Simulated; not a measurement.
Calculated with an electronic-structure code (gas phase, PBE0-D4/def2-TZVP geometries, no zero-point term in ΔE). CCSD(T)/CBS adds triple-zeta CCSD(T) − MP2 to the extrapolated MP2 energy (def2 sets, frozen cores). DFT in def2-TZVPP. def2 core potentials past Kr. For Ge, In outer-core shells are correlated without core-valence functions, which leaves a few kJ/mol of doubt a bond. Scalar relativity is left out up to krypton. Each species was taken in one conformer, which may not be the lowest.

`[CH3][GeH]([CH3])[CH3]` + `[NH2][In]([NH2])[OH]` → `C[O][In]([NH2])[NH2]` + `[CH3][GeH2][CH3]`  (substitution at a C–Ge bond)

`[CH3][GeH]([CH3])[CH3]`:

Z-matrix (Å, degrees):
```
C
Ge 1 1.956
H 1 1.091 2 110.7
H 1 1.091 2 110.7 3 120.2
H 1 1.092 2 110.2 3 -119.9
C 2 1.956 1 109.9 3 -179.7
C 2 1.956 1 109.9 3 59.3
H 2 1.548 1 109.1 3 -60.2
H 6 1.091 2 110.7 1 179.7
H 6 1.092 2 110.2 1 -60.4
H 6 1.091 2 110.7 1 59.5
H 7 1.091 2 110.7 1 -59.5
H 7 1.092 2 110.2 1 60.4
H 7 1.091 2 110.7 1 -179.7
```

`[NH2][In]([NH2])[OH]`:

```xyz
9

N     1.751   -0.495   -0.472
In   -0.096    0.003    0.186
N    -1.818   -0.104   -0.852
O    -0.353    0.318    2.134
H     1.927   -0.354   -1.457
H     2.520   -0.099    0.049
H    -1.781    0.168   -1.824
H    -2.600    0.363   -0.413
H     0.449    0.201    2.648
```

`C[O][In]([NH2])[NH2]`:

Cartesian coordinates in Å:
```
C -0.745 1.967 0.648
O 0.157 1.394 -0.255
In 0.377 -0.578 -0.403
N -0.875 -1.694 0.721
N 1.569 -1.154 -1.919
H -1.781 1.629 0.496
H -0.485 1.768 1.699
H -0.737 3.055 0.516
H -0.584 -2.639 0.928
H -1.185 -1.257 1.578
H 2.048 -2.036 -1.806
H 2.241 -0.454 -2.204
```

`[CH3][GeH2][CH3]`:

Cartesian coordinates in Å:
```
C -1.038 0.280 1.244
Ge 0.300 -0.677 0.188
C 0.764 0.340 -1.416
H -1.300 -0.284 2.140
H -1.944 0.434 0.656
H -0.653 1.254 1.549
H -0.254 -2.060 -0.218
H 1.566 -0.905 1.041
H -0.121 0.496 -2.034
H 1.171 1.314 -1.141
H 1.510 -0.192 -2.008
```

```json
{"level": "r2SCANh", "ΔE (kJ/mol)": "90.9"}
{"level": "CCSD/def2-SVP", "ΔE (kJ/mol)": "69.1"}
{"level": "CCSD/def2-TZVPP", "ΔE (kJ/mol)": "93.9"}
{"level": "CCSD(T)/def2-TZVPP", "ΔE (kJ/mol)": "94.8"}
```

Question: What does CCSD(T)/CBS give? (Estimate.)

Answer: The calculation gave: +95.9 kJ/mol. The listed levels differ from it by -5.0, -26.8, -2.0, -1.1 kJ/mol.

Largest T1 diagnostic among the species: 0.015.

At CCSD(T), def2-SVP lies −26.9 kJ/mol from the extrapolated value and def2-TZVPP −1.0 kJ/mol. Leaving LDA and LC-ωPBE aside and taking each functional with its dispersion term where it has one, the values, not all of them listed here, spread over 11.6 kJ/mol, from BLYP-D4 to PBE-QIDH.

CCSD(T)/CBS has its own doubt, a few kJ/mol and more with outer-core shells, so smaller differences from it don't rank the levels.

Wall times of runs on species here (9 to 14 atoms): BLYP-D4/def2-TZVPP single point (4 runs), 1.9 to 8.5 s each on 2 to 4 threads; LC-wPBE/def2-TZVPP single point (4 runs), 2.3 to 11 s each on 2 to 4 threads; PBE0-D4/def2-TZVPP single point (4 runs), 2.6 to 11 s each on 2 to 4 threads; PBE0-D4/def2-TZVP relaxation (4 runs), 10 s to 1.9 min each on 2 to 4 threads; PBE0-D4/def2-TZVP vibrational analysis (4 runs), 2.5 to 7.2 min each on 2 to 4 threads; CCSD(T)/def2-TZVPP single point (4 runs), 7.5 s to 7.2 min each on 2 to 4 threads, plus one NVIDIA H100 GPU for one of the runs. They ran on various AMD EPYC, Arm Neoverse and Intel Xeon processors (where recorded). Some hosts and some GPUs were shared with other jobs. The program was a development build.
